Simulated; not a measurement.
Species: the samarium ion Sm+. Configuration: [Xe] 4f6 6s1. All-electron calculation, Dirac Kohn-Sham, LDA (Slater exchange, Perdew-Wang correlation), spin-unpolarised, spherical densities, point nucleus; open shells are shared between the two j in proportion to 2j + 1. Program: a radial shooting solver on a logarithmic mesh with Libxc functionals.

Radial electron density D(r) = 4 pi r^2 rho(r):

r (bohr),D(r) (e/bohr)
0.00374,27.42
0.005069,39.99
0.006925,55.50
0.009386,70.66
0.01272,81.53
0.01724,83.83
0.02336,78.15
0.03192,74.17
0.04326,84.49
0.05863,103.7
0.07945,106.0
0.1085,86.45
0.1471,84.05
0.1994,95.18
0.2702,69.32
0.3662,39.03
0.5003,44.26
0.678,37.23
0.9189,18.55
1.245,11.04
1.701,6.629
2.306,2.489
3.125,0.7650
4.235,0.3180
5.74,0.09283
7.841,0.009464
10.63,0.0002701

D(r) has 4 maxima, at r = 0.0159, 0.0699, 0.196, 0.542 bohr, and minima at 0.0307, 0.129, 0.390 bohr, inside which lie 2.02, 11.21, 29.24 electrons.

Cost: the run behind this took 0.27 s on one thread (processor not recorded).
